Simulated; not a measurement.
Born–Oppenheimer molecular dynamics of ClGeH$_{5}$ (7 atoms, charge 0, multiplicity 1). It starts at the highest image of a converged band. Of that band: Neighbouring images differ by up to 1.5 eV, so the band resolves the path poorly. A vibrational analysis at the climbing image gives 2 clearly imaginary modes (1190i, 118i cm⁻¹): a point of higher order. A lower path may pass nearby, or the ends, which weren't checked, may share the extra mode.

Theory: RKS B3LYP-D4/def2-SVP.

| Property | Result |
| --- | --- |
| ensemble | NVE (velocity Verlet) |
| time step | 0.5 fs |
| steps asked | 200 |
| starting velocities drawn for | 300 K |
| seed | 10466 |

First frame:

```xyz
7
Properties=species:S:1:pos:R:3
Ge -0.175 0.000 -0.119
Cl -0.088 0.000 2.588
H 1.344 0.000 0.120
H -0.592 1.300 -0.831
H -0.592 -1.300 -0.831
H -1.800 0.000 0.698
H -1.347 0.000 1.532
```

(1) How far do the bonds stretch over the last three quarters of this one trajectory? (Pairs bonded in most of those frames.)

Answers

(1) 
| bond | mean (Å) | spread (Å) | shortest | longest |
| --- | --- | --- | --- | --- |
| Ge1–H3 | 1.532 | 0.022 | 1.49 | 1.57 |
| Ge1–H4 | 1.552 | 0.029 | 1.50 | 1.61 |
| Ge1–H5 | 1.552 | 0.053 | 1.47 | 1.64 |
| Ge1–H6 | 1.603 | 0.137 | 1.38 | 1.86 |
| Cl2–H7 | 1.336 | 0.114 | 1.17 | 1.63 |

Mean temperature of the second half: 2286 K. The conserved energy stayed within 0.69 meV per atom of its start (net change -0.071 meV per atom), so the integration is sound. The kinetic energy rose, since the run started high on the potential surface and went downhill. It ends in pieces (ClH + GeH4), so much of that is their flight and rotation, not heat. A run of 0.1 ps of so small a system gives no equilibrium averages. The orbitals stay closed-shell, which can raise the energy where a bond breaks towards radicals; this wasn't checked here.

The run took 7.7 min on 1 thread of Arm Neoverse V1, with other jobs on the host, peak memory 0.17 GiB.
